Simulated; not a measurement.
Reactions of `[CH3][GeH2][C]#C[SiH](C)F`.

Gas-phase electronic energies from the program, PBE0-D4/def2-TZVP geometries. CCSD(T)/CBS is the MP2 limit (def2-TZVPP, def2-QZVPP) plus CCSD(T) − MP2 in def2-TZVPP, frozen cores. This one scheme is used for every species, atoms too. No spin–orbit coupling; open shells (•) take unrestricted orbitals. Spin–orbit coupling would lower the free atoms: a little for C, F, Si; clearly for Ge. For Ge, Se outer-core shells are correlated without core-valence functions, so the limit isn't a true one: a few kJ/mol of doubt a bond, and 10 to 20 or more in all where bonds break to atoms. Scalar relativity is left out up to krypton. Each species was taken in one conformer, which may not be the lowest.

Q: Order these by ΔE at CCSD(T)/CBS, lowest first. (Estimate.)
A. `[CH3][GeH2][C]#C[SiH](C)F` + H₂ → `C#[C][GeH2][CH3]` + `C[SiH2]F`
B. `[CH3][GeH2][C]#C[SiH](C)F` + H₂Se → `C[SiH](F)[SeH]` + `C#[C][GeH2][CH3]`
C. `[CH3][GeH2][C]#C[SiH](C)F` + H–F → `C[SiH](F)F` + `C#[C][GeH2][CH3]`
D. `[CH3][GeH2][C]#C[SiH](C)F` → `C#[C][GeH2][CH3]` + `C[Si]F`
E. `[CH3][GeH2][C]#C[SiH](C)F` → 4 C• + F• + Ge• + 9 H• + Si•
F. `[CH3][GeH2][C]#C[SiH](C)F` + H–F → `[CH3][GeH2][C]#CF` + `C[SiH2]F`
G. `[CH3][GeH2][C]#C[SiH](C)F` → `[CH3][GeH2][C]#CF` + `C[SiH]`
H. `[CH3][GeH2][C]#C[SiH](C)F` + ethanol → `CCO[SiH](C)F` + `C#[C][GeH2][CH3]`

A: C (-1.15 eV), H (-0.75 eV), B (-0.26 eV), A (+0.28 eV), F (+1.95 eV), D (+2.51 eV), G (+5.79 eV), E (+64.22 eV).

Largest T1 diagnostic: 0.014, for `C[Si]F`.

Wall-clock times of runs on species here (2 to 16 atoms): PBE0-D4/def2-TZVPP single point (13 runs), 0.05 to 8.1 s each on 2 to 4 threads, plus one NVIDIA H100 GPU for 2 of the runs; PBE0-D4/def2-TZVP vibrational analysis (12 runs), 0.15 s to 5.2 min each on 2 to 4 threads, plus one NVIDIA H100 GPU for one of the runs. They ran on various AMD EPYC, Arm Neoverse and Intel Xeon processors (where recorded). Some hosts and some GPUs were shared, so the times are rough. The program was a development build.
